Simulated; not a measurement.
`C/C=[C](\N)[AlH2]` + `O[SiH2]O[SiH](O)O` → `CO[SiH2]O[SiH](O)O` + `C=[C](N)[AlH2]`  (substitution at a C–C bond)

Program: an electronic-structure code. Geometries: PBE0-D4/def2-TZVP. ΔE: electronic, gas phase. CCSD(T)/CBS is the MP2 limit (def2-TZVPP, def2-QZVPP) plus CCSD(T) − MP2 in def2-TZVPP, frozen cores. Functionals use def2-TZVPP. B3LYP here is the variant with VWN-RPA as its local correlation; programs differ in this. One conformer a species, not always the lowest.

| level | ΔE (kcal/mol) |
| --- | --- |
| r2SCAN-D4 | 15.2 |
| B3LYP-D4 | 13.7 |
| B2PLYP | 14.4 |
| PBE | 15.1 |
| CCSD/def2-TZVPP | 14.6 |
| CCSD(T)/def2-TZVPP | 15.0 |
| SCS-MP2/def2-QZVPP | 15.4 |
| CCSD/CBS(def2) | 15.2 |

(1) What does CCSD(T)/CBS give? (Best estimate.)

Largest T1 diagnostic among the species: 0.012.

Results:

(1) The calculation gave: +15.6 kcal/mol. The listed levels differ from it by -0.4, -1.9, -1.2, -0.5, -1.0, -0.6, -0.2, -0.4 kcal/mol.

In def2-TZVPP, CCSD(T) changes the Hartree–Fock value by +3.6 kcal/mol (the triples alone add +0.4 kcal/mol) and MP2 changes it by +5.4 kcal/mol.

CCSD(T)/CBS has its own doubt, a few kJ/mol and more with outer-core shells, so smaller differences from it don't rank the levels.

Wall times of runs on species here: PBE0-D4/def2-TZVP vibrational analysis (2 runs), 2.6 to 3.2 min each. They ran on 2 to 4 threads of Arm Neoverse V1 (where recorded). Some shared hosts; development build.
